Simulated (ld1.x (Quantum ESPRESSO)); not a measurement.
# Pseudopotential generation for Pb: RRKJ, PBEsol, non-relativistic.

ld1.x (Quantum ESPRESSO) 7.5 input, shortened:

```
&input
   title='Pb', zed=82., rel=0, dft='PBESOL', iswitch=3,
   config='[Xe] 4f14 5d10 6s2 6p2'
 /
 &inputp
   pseudotype=2, tm=.false., rho0=0.001, lloc=-1, rcloc=1.00,
   nlcc=.true.
 /
3
5S  1  0   2.00   0.00  1.15  1.15  0.0
5P  2  1   6.00   0.00  1.20  1.20  0.0
5D  3  2  10.00   0.00  0.50  0.50  0.0
 &test
   configts(1)='5s2 5p6 5d10 6s2 6p2'
 /
```

Occupied shells without a wave of their own: 6p, 6s. They enter only through the test configuration that unscreens the potential, and ld1.x also counts them in the model core charge.

All-electron outer shells of the reference configuration (PBEsol, non-relativistic, ld1.x):

```csv
shell,level (eV),outermost node (bohr),outermost maximum (bohr)
4d,-408.95,0.19,0.39
4f,-151.87,–,0.34
5s,-114.39,0.50,0.88
5p,-79.95,0.51,0.92
5d,-24.44,0.53,1.06
6s,-9.52,1.13,2.24
6p,-3.70,1.23,2.73
```

Q: Does the generator finish with these settings?

A: No. ld1.x (Quantum ESPRESSO) 7.5 stopped with "run_pseudo: Errors in PS-KS equation": the pseudo-atom solver did not find the valence states with the expected number of nodes, which is the usual sign of a ghost state. The 5d radius of 0.50 bohr lies inside the outermost node of the all-electron wave at 0.53 bohr. Before that it printed "Warning: n=3, l=2 expected 0 nodes, found 1".

Run time: the run behind this lasted 0.49 s of wall time on one thread (processor not recorded).
